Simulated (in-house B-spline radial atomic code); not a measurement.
Spin-orbit splittings of orbital energies (j = l + 1/2 less j = l - 1/2) and ratios of mean radii (lower j over upper j) along the 113-electron series, configuration [Rn] 5f14 6d10 7s2 7p1. Computed with an all-electron radial atomic-structure program (B-spline basis): Dirac-Hartree-Fock, average of the configuration, finite nuclei.

For ions that NIST doesn't list, the configuration is carried over from the isoelectronic series.

```tsv
ion	Z	splitting of 6d (eV)	radius ratio of 6d	splitting of 7p (eV)	radius ratio of 7p	splitting of 6p (eV)	radius ratio of 6p
Fl+	114	4.4058	0.93312	5.2775	0.7524	55.281	0.80932
Mc2+	115	?	?	?	?	?	?
Lv3+	116	5.6911	0.94145	9.7055	0.7945	65.671	0.80858
Ts4+	117	?	?	?	?	?	?
Og5+	118	7.1568	0.94586	14.746	0.80918	77.845	0.80689
```

(1) Fill in the row of Mc2+.

(2) Fill in the row of Ts4+.

(3) With what power of Z does the column «splitting of 7p (eV)» change over this range?

Results:

(1) splitting of 6d (eV): 5.0246; radius ratio of 6d: 0.93801; splitting of 7p (eV): 7.4336; radius ratio of 7p: 0.77986; splitting of 6p (eV): 60.264; radius ratio of 6p: 0.80904.

(2) splitting of 6d (eV): 6.4022; radius ratio of 6d: 0.94396; splitting of 7p (eV): 12.135; radius ratio of 7p: 0.80343; splitting of 6p (eV): 71.524; radius ratio of 6p: 0.80787.

(3) A fit of the logarithm of its size against log Z from Z = 114 to 118 has slope 29.54. An unscreened hydrogenic electron would give 4 at low Z; screening makes the apparent power larger near the neutral end, and relativity raises it again at high Z.

Timing: 5 timed runs behind this took 1.9 to 2.5 s of wall time each (median 2.2 s), on one thread (processor not recorded).
